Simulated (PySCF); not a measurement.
Match the calculated data to a structure.

All candidates are C6H14N2OSi.

| technique | computed result |
| --- | --- |
| 13C NMR | chemical shifts (computed TMS as zero) by class: 83.2 (1 C), 82.8 (1 C), 46.2 (1 C), 28.8 (1 C), 4.7 (1 C), 1.5 (1 C) ppm [GIAO PBE0/pcSseg-1] |
| NMR, other nuclei | isotropic shieldings of nuclei other than C and H, by class: 210 (1 N), 242 (1 N), 287 (1 O), 373 (1 Si) ppm [GIAO PBE0/pcSseg-1] |
| 1H NMR | chemical shifts (computed TMS as zero) by class: 3.13 (1 H), 3.04 (1 H), 2.25 (1 H), 2.00 (1 H), 1.93 (3 H), 1.50 (1 H), 0.20 (1 H), 0.07 (2 H), -0.01 (3 H) ppm [GIAO PBE0/pcSseg-1] |
| Dipole | 1.39 D [PBE0/pcSseg-1] |
| Rotational structure | rotational constants A, B, C: 2.644, 0.395, 0.389 GHz [GFN2-xTB] |

The electronic properties come from PySCF, for the isolated species, density fitting. Levels stand in brackets. The structure is a single GFN2-xTB conformer in the gas phase; no vibrational or solvent corrections. Each NMR value is the plain mean over a class of atoms that symmetry, rotation or inversion makes alike.

Question: Which candidate is it?
A. `C=C[Si@@H](O)N(C)C/C=N/C`
B. `C=C/C=C(\C)[Si](N)(N)OC`
C. `CC#CCCN[Si@](C)(N)O`

Answer: C. It is `CC#CCCN[Si@](C)(N)O`. Numbering: `[CH3:1][C:2]#[C:3][CH2:4][CH2:5][NH:6][Si@:7]([CH3:8])([NH2:9])[OH:10]`. Its formula, C6H14N2OSi, gives 2 degrees of unsaturation: 0 rings and 2 π bonds in the structure found. 6 carbons fall into 6 classes; from least to most shielded: alkyne carbon [C3] (83.2 ppm), alkyne carbon [C2] (82.8 ppm), sp3 carbon bound to nitrogen [C5] (46.2 ppm), propargylic carbon [C4] (28.8 ppm), propargylic carbon [C1] (4.7 ppm), Si-methyl carbon [C8] (1.5 ppm). Hydrogen classes from least to most shielded: 1 H on an sp3 carbon bound to nitrogen, C5 (3.13 ppm), 1 H on an sp3 carbon bound to nitrogen, C5 (3.04 ppm), 1 H on a propargylic carbon, C4 (2.25 ppm), 1 H on a propargylic carbon, C4 (2.00 ppm), 3 H on a propargylic carbon, C1 (1.93 ppm), 1 H on a silanol oxygen, O10 (1.50 ppm), 1 H on a silicon-bound nitrogen, N6 (0.20 ppm), 2 H on a silicon-bound nitrogen, N9 (0.07 ppm), 3 H on an Si-methyl carbon, C8 (-0.01 ppm, a mean of values up to 0.8 ppm apart in this geometry). The other shieldings belong to: 210 ppm, silicon-bound nitrogen [N6]; 242 ppm, silicon-bound nitrogen [N9]; 287 ppm, silanol oxygen [O10]; 373 ppm, oxygen-bound silicon [Si7]. The optimised geometry has point group C1 and is an asymmetric top.

The others, at the same levels:
- `C=C/C=C(\C)[Si](N)(N)OC` fails: its computed 13C shifts are 144.5 (1 C), 144.3 (1 C), 139.0 (1 C), 125.6 (1 C), 53.4 (1 C), 17.3 (1 C) ppm, 1H shifts are 7.09 (1 H), 6.48 (1 H), 5.55 (1 H), 5.52 (1 H), 3.82 (3 H), 1.98 (3 H), 0.47 (4 H) ppm and rotational constant A is 1.512 GHz (against 2.644 GHz).
- `C=C[Si@@H](O)N(C)C/C=N/C` fails: its computed 13C shifts are 172.2 (1 C), 146.8 (1 C), 138.8 (1 C), 57.6 (1 C), 49.6 (1 C), 37.0 (1 C) ppm, 1H shifts are 8.36 (1 H), 6.42 (1 H), 6.28 (1 H), 6.00 (1 H), 4.99 (1 H), 4.31 (1 H), 4.17 (1 H), 3.51 (3 H), 2.96 (1 H), 2.73 (3 H) ppm and rotational constant A is 1.193 GHz (against 2.644 GHz).

Timing: 3 timed runs behind this (PBE0/pcSseg-1 NMR shielding; inputs of 24 atoms) needed 60 s to 2.5 min of wall time each, on one thread of Arm Neoverse N1 or Intel Xeon at 2.5 GHz (where recorded). Some hosts were shared with other jobs.
